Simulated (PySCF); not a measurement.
PBE against PBE0 for molecules with a metal or metalloid centre: HOMO–LUMO gap of the Kohn–Sham levels.

Values in eV, from PySCF. Where two bases are given, the first is that of PBE. PBE0 is a level with its own limits.

| system | basis | PBE | PBE0 | PBE − PBE0 |
|---|---|---|---|---|
| Ga(Me)2(NH2) singlet | def2-TZVP | 5.07 | 7.22 | -2.15 |
| Ge(F)(Me)2(Et) singlet | def2-SVP | 6.77 | 8.97 | -2.20 |
| [CH3][Al]([CH3])[NH][Al]([OH])[OH] singlet | def2-TZVP | 4.94 | 7.06 | -2.12 |
| C[SiH](C)/C=C/[SiH2]F singlet | def2-SVP | 4.85 | 6.94 | -2.09 |
| Si(H)2(Cl)(Vi) singlet | def2-TZVP | 5.23 | 7.37 | -2.14 |
| B(H)(Cl)(Vi) singlet | def2-TZVP | 4.04 | 6.37 | -2.33 |
| C[Si](C)(C)/C=C/[SiH2]Cl singlet | def2-SVP | 4.91 | 7.03 | -2.11 |
| Zn(I)(Et) singlet | def2-TZVP | 4.82 | 6.74 | -1.92 |
| F[SiH2]O[SiH2]O[SiH3] singlet | def2-TZVP | 6.41 | 8.71 | -2.30 |
| Sn(F)2(SiH3)2 singlet | def2-TZVP | 4.79 | 6.69 | -1.90 |
| Ga(H)(F)(NH2) singlet | def2-TZVP | 5.10 | 7.27 | -2.17 |
| Ge(H)(NH2)3 singlet | def2-TZVP | 5.56 | 7.89 | -2.32 |
| Sn(Me)2 singlet | def2-TZVP | 1.93 | 3.62 | -1.70 |
| C[Si](O)(O)C[Si](C)(O)O singlet | def2-SVP | 6.13 | 8.48 | -2.35 |
| Se(Br)(OSiH3) singlet | def2-TZVP | 2.19 | 4.27 | -2.08 |
| [CH3][Ge]([CH3])([CH3])[S]B(O)O singlet | def2-SVP | 5.69 | 7.90 | -2.21 |
| [OH][Al]([OH])[O][SiH2]O[SiH](Cl)Cl singlet | def2-TZVP | 6.07 | 8.51 | -2.44 |
| Ge(H)2(Et)(NMe2) singlet | def2-SVP | 4.88 | 7.08 | -2.19 |
| Si(F)(Me)(Et)(Vi) singlet | def2-SVP | 5.33 | 7.55 | -2.22 |
| Sn(H)3(OAc) singlet | def2-TZVP | 5.01 | 7.40 | -2.39 |
| Sn(H)(Et)(Vi)2 singlet | def2-SVP | 5.07 | 7.19 | -2.12 |
| Mo(O)(Cl)4 singlet | def2-TZVP | 2.32 | 4.11 | -1.80 |
| Ga(H)2(Cl)(NH3) singlet | def2-TZVP | 5.08 | 7.21 | -2.13 |
| Ga(H)2(NHMe) singlet | def2-TZVP | 4.01 | 5.98 | -1.97 |

The mean difference from PBE0 is -2.14 eV (median -2.14) and the mean absolute one 2.14 eV (median 2.14); PBE lies above in 0 and below in 24 of 24 cases. It is closest for Sn(Me)2 singlet (-1.70), Mo(O)(Cl)4 singlet (-1.80), Sn(F)2(SiH3)2 singlet (-1.90) and furthest off for [OH][Al]([OH])[O][SiH2]O[SiH](Cl)Cl singlet (-2.44), Sn(H)3(OAc) singlet (-2.39), C[Si](O)(O)C[Si](C)(O)O singlet (-2.35).
